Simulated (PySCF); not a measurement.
Ligand exchange on a metal centre used in film growth or etching (Hf Cl-OCH3). Isolated molecules, 0 K electronic values unless said otherwise. One relaxed conformer stands for each flexible species; it need not be the lowest.

Method: PySCF 2.14.0 with PBE-D3(BJ)/def2-TZVP // BP86-D3(BJ)/def2-SVP. 

| species | mean distance from the central atom to its bonded neighbours (Å) | charge on the central atom (Mulliken) (e) | HOMO (eV) | LUMO (eV) |
|---|---|---|---|---|
| 0 of 4 Cl replaced by OCH3 ([Hf(Cl)4]) | 2.338 | (withheld) | -8.32 | -3.05 |
| 1 of 4 Cl replaced by OCH3 | 2.243 | 1.16 | -7.65 | -2.25 |
| 3 of 4 Cl replaced by OCH3 ([Hf(Cl)(OCH3)3]) | 2.048 | 1.23 | (withheld) | (withheld) |

**Question.** What belongs in the gaps?

**Answer.** 
- 0 of 4 Cl replaced by OCH3 ([Hf(Cl)4]), charge on the central atom (Mulliken) (e): 1.09
- 3 of 4 Cl replaced by OCH3 ([Hf(Cl)(OCH3)3]), HOMO (eV): -6.47
- 3 of 4 Cl replaced by OCH3 ([Hf(Cl)(OCH3)3]), LUMO (eV): -0.71
